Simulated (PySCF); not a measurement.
**A survey of 29Si NMR shifts**

Theoretical values (PySCF 2.14): coordinates at the GFN2-xTB level, shielding tensors at PBE0/pcSseg-1 (GIAO). Single conformer, no solvent model, one averaged value for each set of equivalent atoms, non-relativistic Hamiltonian.

Shieldings were converted by a linear fit to measured shifts: 29Si (scatter 8.9 ppm rms, 25.8 ppm with the 6 outliers that the fit left out vs TMS, solution or neat liquid). Occasional misses reach two or three times the rms, and more in compound classes unlike the fitted ones.

Problem. Give the 29Si shifts of `CC(C)N[SiH2][SiH2]Cl`, `C[SiH2]C#C[C@@H]1[SiH2]C[Si@@H]1C`, `CN(C)[Si@H]1CCN1C`, `C#C[C@@H]1[SiH2]C[SiH2][C@H](C)[SiH2]1`, `C[SiH2]N(C)[Si@H](C)Cl`, `CN(C)C[Si@@H]([SiH3])Cl`, `C=C(C)[Si]([SiH3])([SiH3])C#CC`.

Solution. 
| compound | environment | δ (ppm) |
| --- | --- | --- |
| [CH3:1][CH:2]([CH3:3])[NH:4][SiH2:5][SiH2:6][Cl:7] | Si6: silicon bonded to Cl, Si, 2 H | -33.6 |
| [CH3:1][CH:2]([CH3:3])[NH:4][SiH2:5][SiH2:6][Cl:7] | Si5: silicon bonded to N, Si, 2 H | -50.5 |
| [CH3:1][SiH2:2][C:3]#[C:4][C@@H:5]1[SiH2:6][CH2:7][Si@@H:8]1[CH3:9] | Si8: silicon bonded to 3 C, H, in a 4-membered ring | -12.2 |
| [CH3:1][SiH2:2][C:3]#[C:4][C@@H:5]1[SiH2:6][CH2:7][Si@@H:8]1[CH3:9] | Si6: silicon bonded to 2 C, 2 H, in a 4-membered ring | -28.4 |
| [CH3:1][SiH2:2][C:3]#[C:4][C@@H:5]1[SiH2:6][CH2:7][Si@@H:8]1[CH3:9] | Si2: silicon bonded to 2 C, 2 H | -66.1 |
| CN(C)[Si@H]1CCN1C | silicon bonded to C, 2 N, H, in a 4-membered ring | -17.9 |
| [CH:1]#[C:2][C@@H:3]1[SiH2:4][CH2:5][SiH2:6][C@H:7]([CH3:8])[SiH2:9]1 | Si9: silicon bonded to 2 C, 2 H, in a 6-membered ring | -35.0 |
| [CH:1]#[C:2][C@@H:3]1[SiH2:4][CH2:5][SiH2:6][C@H:7]([CH3:8])[SiH2:9]1 | Si6: silicon bonded to 2 C, 2 H, in a 6-membered ring | -35.9 |
| [CH:1]#[C:2][C@@H:3]1[SiH2:4][CH2:5][SiH2:6][C@H:7]([CH3:8])[SiH2:9]1 | Si4: silicon bonded to 2 C, 2 H, in a 6-membered ring | -36.4 |
| [CH3:1][SiH2:2][N:3]([CH3:4])[Si@H:5]([CH3:6])[Cl:7] | Si5: silicon bonded to C, Cl, N, H | -9.3 |
| [CH3:1][SiH2:2][N:3]([CH3:4])[Si@H:5]([CH3:6])[Cl:7] | Si2: silicon bonded to C, N, 2 H | -26.6 |
| [CH3:1][N:2]([CH3:3])[CH2:4][Si@@H:5]([SiH3:6])[Cl:7] | Si5: silicon bonded to C, Cl, Si, H | -4.3 |
| [CH3:1][N:2]([CH3:3])[CH2:4][Si@@H:5]([SiH3:6])[Cl:7] | Si6: silicon bonded to Si, 3 H | -100.8 |
| [CH2:1]=[C:2]([CH3:3])[Si:4]([SiH3:5])([SiH3:6])[C:7]#[C:8][CH3:9] | Si4: silicon bonded to 2 C, 2 Si | -65.5 |
| [CH2:1]=[C:2]([CH3:3])[Si:4]([SiH3:5])([SiH3:6])[C:7]#[C:8][CH3:9] | Si5/6: silicon bonded to Si, 3 H (×2) | -96.4 |

Time and hardware: 7 timed runs behind this (PBE0/pcSseg-1 NMR shielding; inputs of 19 to 23 atoms) needed 35 s to 1.9 min of wall time each (median 95 s), on one thread of Arm Neoverse N1 or Arm Neoverse V2. The hosts were shared with other jobs.
